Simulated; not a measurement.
Reactions of CH7PSSn, SMILES `PS[CH2][SnH3]`.

Isolated molecules relaxed with PBE0-D4/def2-TZVP; ΔE leaves out vibrations. CCSD(T)/CBS is the MP2 limit (def2-TZVPP, def2-QZVPP) plus CCSD(T) − MP2 in def2-TZVPP, frozen cores. This one scheme is used for every species, atoms too. For atomizations the MP2-based limit and the directly extrapolated one differ by several kJ/mol either way, and by 10 to 25 for some Ge, Se and Sn compounds, so smaller differences from it don't rank the levels. Functionals use def2-TZVPP. Open shells (•) are unrestricted, without spin–orbit coupling. Spin–orbit coupling would lower the free atoms: a little for C, S; strongly for Sn. Elements past krypton have def2 core potentials. For Ga, I, Se, Sn outer-core shells are correlated without core-valence functions, so the limit isn't a true one: a few kJ/mol of doubt a bond, and 10 to 20 or more in all where bonds break to atoms. Scalar relativity is left out up to krypton. Each species was taken in one conformer, which may not be the lowest.

| reaction | r2SCAN-D4 (eV) | B2PLYP (eV) | CCSD(T)/CBS(def2) (eV) |
| --- | --- | --- | --- |
| `PS[CH2][SnH3]` + `[NH2][GaH][NH2]` → `[NH2][GaH][NH][SnH3]` + `CSP` | -0.27 | -0.31 | -0.27 |
| `PS[CH2][SnH3]` + H₂Se → `[SeH][SnH3]` + `CSP` | -1.07 | -1.07 | -1.01 |
| `PS[CH2][SnH3]` + H–F → `[F][SnH3]` + `CSP` | -0.89 | -0.90 | -0.71 |
| `PS[CH2][SnH3]` + H₂ → `CSP` + `[SnH4]` | -0.46 | -0.52 | -0.35 |
| `PS[CH2][SnH3]` + `NBF` → `FBN[CH2][SnH3]` + `PS` | 0.34 | 0.31 | 0.37 |
| `PS[CH2][SnH3]` → C• + 7 H• + P• + S• + Sn• | 32.39 | 31.78 | 32.54 |
| `PS[CH2][SnH3]` + `CB(C)N` → `C[B](C)[SnH3]` + `NCSP` | 1.78 | 1.86 | 1.87 |
| `PS[CH2][SnH3]` + CH₃SH → `SC[CH2][SnH3]` + `PS` | -0.06 | -0.09 | -0.08 |
| `PS[CH2][SnH3]` + `N[SiH3]` → `[SiH3][NH][SnH3]` + `CSP` | -0.27 | -0.30 | -0.26 |
| `PS[CH2][SnH3]` + HI → `[SnH3][I]` + `CSP` | -1.43 | -1.44 | -1.39 |

Largest T1 diagnostic: 0.014, for `[NH2][GaH][NH][SnH3]`.

Wall times of runs on species here (2 to 13 atoms): PBE0-D4/def2-TZVPP single point (22 runs), 0.05 to 6.5 s each on 2 to 4 threads; PBE0-D4/def2-TZVP relaxation (22 runs), 0.15 s to 2.7 min each on 2 to 4 threads; CCSD(T)/def2-TZVPP single point (22 runs), 0.1 s to 12 min each on 2 to 4 threads, plus one NVIDIA H100 GPU for one of the runs; MP2/def2-QZVPP single point (12 runs), 3.6 to 55 s each on 2 to 4 threads. They ran on various AMD EPYC, Arm Neoverse and Intel Xeon processors (where recorded). Some hosts and some GPUs were shared, and the program was a development build.
